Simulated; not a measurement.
A nudged elastic band was laid between two geometries of C2H7ISiSn (12 atoms, charge 0, multiplicity 1).

Computed with RKS B3LYP-D4/def2-SVP.

```yaml
movable_images: 9
climbing_image: yes
spring: 5.0 eV/Å²
optimiser: quadratic models (default)
start_path: IDPP
force_threshold: 0.05 eV/Å
iteration_limit: 60
end_points: relaxed
```

First end point:

```xyz
12
Properties=species:S:1:pos:R:3
C 1.403 0.809 -0.694
C 0.315 0.157 -0.247
Sn 0.348 -0.729 1.738
Si -1.191 0.019 -1.333
I -3.134 1.023 -0.155
H 1.431 1.292 -1.682
H 2.327 0.899 -0.109
H 2.006 -0.835 2.188
H -0.507 0.252 2.856
H -0.362 -2.293 1.679
H -1.001 0.749 -2.618
H -1.559 -1.399 -1.589
```

Last end point:

```xyz
12
Properties=species:S:1:pos:R:3
C 1.402 0.809 -0.693
C 0.315 0.156 -0.246
Sn 0.350 -0.730 1.738
Si -1.191 0.020 -1.333
I -3.136 1.025 -0.158
H 2.327 0.901 -0.109
H 1.429 1.293 -1.680
H 2.008 -0.834 2.187
H -0.505 0.250 2.857
H -0.359 -2.295 1.677
H -0.999 0.748 -2.618
H -1.563 -1.399 -1.587
```

Problem. Which bonds break or form, and what moves?

Solution. No bond is made or broken. The dihedral H6–C1–C2–Sn3 goes from -179 to 1°. The two ends are copies of one structure, up to a mirror image or an exchange of like atoms.

Problem. What energy profile does the band end with?

Solution. The forces met the threshold. The highest image is number 5 of 0 to 10, 2.41 eV above the ends, which have the same energy within 2 meV. A vibrational analysis at the climbing image gives one clearly imaginary mode, 661i cm⁻¹: a first-order saddle point.

```tsv
image	path coordinate (Å)	energy (eV)	dihedral H6–C1–C2–Sn3 (°)
0	0.00	0.00	-179
1	0.65	0.01	-179
2	1.31	0.17	173
3	1.96	0.74	154
4	2.61	1.75	132
5	3.27	2.41	115
6	3.97	1.86	81
7	4.67	0.85	48
8	5.37	0.21	21
9	6.07	0.01	3
10	6.77	0.00	1
```

Problem. What is the geometry of the highest image?

Solution. 
```xyz
12
Properties=species:S:1:pos:R:3:forces:R:3
C 1.429 0.843 -0.448 0.00 -0.01 0.00
C 0.426 0.015 -0.846 -0.03 0.02 -0.03
Sn 0.518 -0.820 1.347 0.01 0.00 0.01
Si -1.338 0.006 -1.220 0.02 -0.02 0.01
I -2.937 1.346 0.274 0.00 0.00 0.00
H 2.445 0.784 -0.886 0.01 -0.01 0.00
H 1.342 1.648 0.315 0.00 0.01 0.01
H 2.093 -1.433 1.649 0.00 0.00 0.00
H 0.079 0.373 2.493 0.00 0.00 0.00
H -0.593 -2.086 1.076 0.00 0.00 0.00
H -1.498 0.636 -2.557 0.00 0.00 0.00
H -1.890 -1.368 -1.164 0.00 0.00 0.00
```

Problem. What are the harmonic wavenumbers there?

Solution. 661i, 43, 66, 125, 162, 204, 277, 323, 349, 455, 472, 562, 635, 670, 707, 721, 750, 818, 907, 1059, 1087, 1466, 1604, 1911, 1920, 1952, 2240, 2264, 2923, 3015 cm⁻¹.

Run time: 5.8 min on 2 threads of AMD EPYC 9R45 96-Core Processor (Zen 5), with other jobs on the host, peak memory 0.48 GiB.
